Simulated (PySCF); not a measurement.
This PySCF input asks for the NMR shieldings of SMILES [GeH2]([BH2])[CH2]C1=CC(=O)C1=O, C₅H₇BGeO₂; the geometry comes from GFN2-xTB.

```python
import basis_set_exchange as bse
import numpy as np
from pyscf import gto, dft
from pyscf.prop import nmr

atoms = """
B     3.379475    0.171214    0.268418
Ge    1.460468    0.765341    0.229703
C     0.305323   -0.906072    0.127807
C    -1.070633   -0.475698    0.212246
C    -2.120835   -0.280786   -0.641707
C    -3.037297    0.181466    0.415267
O    -4.192757    0.485435    0.494709
C    -1.837424    0.058406    1.378892
O    -1.550464    0.342483    2.505546
H     3.857983   -0.188922    1.268104
H     4.015398    0.125882   -0.706542
H     0.992702    1.583348   -0.948717
H     0.932228    1.514304    1.415243
H     0.522574   -1.450525   -0.790768
H     0.576404   -1.504981    0.997050
H    -2.240744   -0.411951   -1.701695
"""
names = dict.fromkeys(["B", "Ge", "C", "O", "H"], "pcSseg-1")
basis = {el: gto.basis.parse(bse.get_basis(n, elements=[el], fmt="nwchem")) for el, n in names.items()}
mol = gto.M(atom=atoms, basis=basis, charge=0, verbose=0)
mf = dft.RKS(mol, xc="PBE0")
mf.grids.level = 2
mf.grids.alignment = dft.numint.BLKSIZE   # the property module wants whole blocks of grid points
mf.conv_tol = 1e-9
mf.kernel()

calc = nmr.RKS(mf)   # GIAO
C = mf.mo_coeff
Co = C[:, mf.mo_occ > 0]
resp = mf.gen_response(singlet=True, hermi=2)
def vind(x):   # induced exchange potential for any number of trial vectors
    d = np.einsum("pi,xij,qj->xpq", C, 2 * x.reshape(-1, C.shape[1], Co.shape[1]), Co, optimize=True)
    return np.einsum("xpq,pi,qj->xij", resp(d - d.transpose(0, 2, 1)), C, Co, optimize=True).ravel()
mo1, _ = nmr.rhf.solve_mo1(calc, with_cphf=vind)
sigma = calc.kernel(mo1)
for i, s in enumerate(sigma):   # ppm
    w = np.linalg.eigvalsh((s + s.T) / 2)
    print("%2d %-2s iso %8.1f  s11 %8.1f  s22 %8.1f  s33 %8.1f" % (i, mol.atom_pure_symbol(i), w.mean(), *w))
```

Task: What are the results?

Result: 
```
 0 B  iso    -17.3  s11   -140.4  s22    -60.2  s33    148.7
 1 Ge iso   1559.0  s11   1480.9  s22   1576.5  s33   1619.6
 2 C  iso    173.0  s11    153.4  s22    181.0  s33    184.5
 3 C  iso    -29.4  s11   -146.0  s22    -83.5  s33    141.4
 4 C  iso     -3.2  s11   -114.0  s22    -30.9  s33    135.2
 5 C  iso    -12.1  s11    -86.0  s22     -0.2  s33     49.8
 6 O  iso   -263.8  s11   -829.1  s22   -279.4  s33    317.0
 7 C  iso    -20.0  s11    -83.6  s22    -28.0  s33     51.5
 8 O  iso   -286.1  s11   -883.0  s22   -304.6  s33    329.4
 9 H  iso     20.8  s11      7.3  s22     26.9  s33     28.1
10 H  iso     20.8  s11      7.6  s22     26.8  s33     28.0
11 H  iso     28.0  s11     22.0  s22     23.1  s33     38.8
12 H  iso     27.4  s11     21.0  s22     23.2  s33     38.0
13 H  iso     29.2  s11     24.7  s22     26.9  s33     36.1
14 H  iso     29.1  s11     25.0  s22     26.4  s33     36.0
15 H  iso     22.3  s11     15.0  s22     24.7  s33     27.2
```

These numbers come from an equivalent density-fitted implementation of the same equations, which agrees with the script to about 0.01 ppm for H and up to a few tenths of a ppm for heavy atoms, so last digits may differ.

Relativistic effects, spin–orbit coupling among them, are left out; they matter for Ge and for the light atoms bonded to it.

Size and cost of the density-fitted run: 212 basis functions, 110 s wall time on 1 thread of an Arm Neoverse N1, shared host; peak memory 0.97 GiB.
